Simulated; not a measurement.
C$_{2}$H$_{7}$BN (`B[N]CC`) radical. The species carries charge 0 and has multiplicity 2.

```xyz
11

B    -1.469    0.159    1.542
N    -0.408    0.290    0.746
C     0.782    0.095    0.047
C     0.593   -0.180   -1.436
H    -2.287    1.037    1.635
H    -1.601   -0.864    2.174
H     1.444    0.959    0.197
H     1.307   -0.751    0.523
H     1.560   -0.335   -1.920
H     0.097    0.661   -1.923
H    -0.019   -1.072   -1.586
```

Task: What are the harmonic wavenumbers in cm⁻¹ at PBE0-D4/def2-TZVP (finite differences of forces, unscaled)? (Best estimate.)

Result: The calculation gave: 102, 119, 146, 256, 441, 738, 788, 830, 907, 1016, 1097, 1108, 1128, 1274, 1366, 1402, 1427, 1480, 1492, 1603, 2479, 2558, 2956, 3013, 3058, 3138, 3143.

Task: Is this a minimum?

Result: Yes, all 27 modes are real.

Task: Give the ideal-gas thermochemistry at 298.15 K and 1 bar (rigid rotor, harmonic oscillator; point group C1, symmetry number 1).

Result: Zero-point energy 233.7 kJ/mol; H(298) − E = 252.2 kJ/mol; entropy 319.9 J/(mol·K), of which translation 159.0, rotation 100.9, vibration 54.2, electronic 5.8; G(298) − E = 156.8 kJ/mol.

Task: And at 400, 500, 600, 800 and 1000 K?

Result: 
| T (K) | H − E (kJ/mol) | S (J/mol/K) | G − E (kJ/mol) |
| --- | --- | --- | --- |
| 400 | 262.3 | 348.8 | 122.8 |
| 500 | 274.2 | 375.3 | 86.6 |
| 600 | 287.8 | 400.1 | 47.8 |
| 800 | 319.3 | 445.2 | -36.9 |
| 1000 | 355.3 | 485.3 | -130.0 |

Wall times of runs on this molecule (11 atoms): PBE0-D4/def2-TZVP relaxation, 40 s; PBE0-D4/def2-TZVP vibrational analysis, 86 s. They ran on 4 threads of Intel Xeon Platinum 8488C. The hosts were shared with other jobs. The program was a development build.
